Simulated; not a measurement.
Results of a calculation; reference values are marked as such.
Fractional charge and spin in the 7s shell of dubnium: the spin-up occupation runs from 0 to 1 and the spin-down occupation from 0 to 1; the fullest corner is Db, [Rn] 5f14 6d(up 1.5, down 1.5) 7s(up 1, down 1). Code: a radial shooting solver on a logarithmic mesh with Libxc functionals. Model: scalar-relativistic Kohn-Sham, r2SCAN, spin-polarised, spherical densities, finite nucleus; meta-GGA in the generalised Kohn-Sham scheme; Fermi nuclear charge, rms radius of each element as measured or else 0.836 A^(1/3) + 0.57 fm. Energy (eV) minus the two flat planes that join the four corners (they meet along the diagonal where the two added fractions sum to one electron); zero is where a piecewise linear energy would lie.

| down \ up | 0 | 0.5 | 1 |
|---|---|---|---|
| 0 | 0.000 | -0.761 | 0.000 |
| 0.5 | -0.761 | 0.344 | -0.678 |
| 1 | 0.000 | -0.678 | 0.000 |

Corners above the fullest one (they belong to Db+ and the next ion): (up 1, down 0) 9.208 eV, (up 0, down 1) 9.208 eV, (up 0, down 0) 25.520 eV. With half an added electron in each spin the energy lies 0.344 eV from the planes, and with half an added electron in spin up alone -0.761 eV. The planes are only a guide here: the flat-plane condition holds for ground states with one frontier orbital, while this shell lies below other occupied shells, so the corners above the fullest one are inner-hole states and not the ground states of those ions.

Cost: 6 timed runs behind this took 0.41 to 0.47 s of wall time each (median 0.43 s), on one thread (processor not recorded).
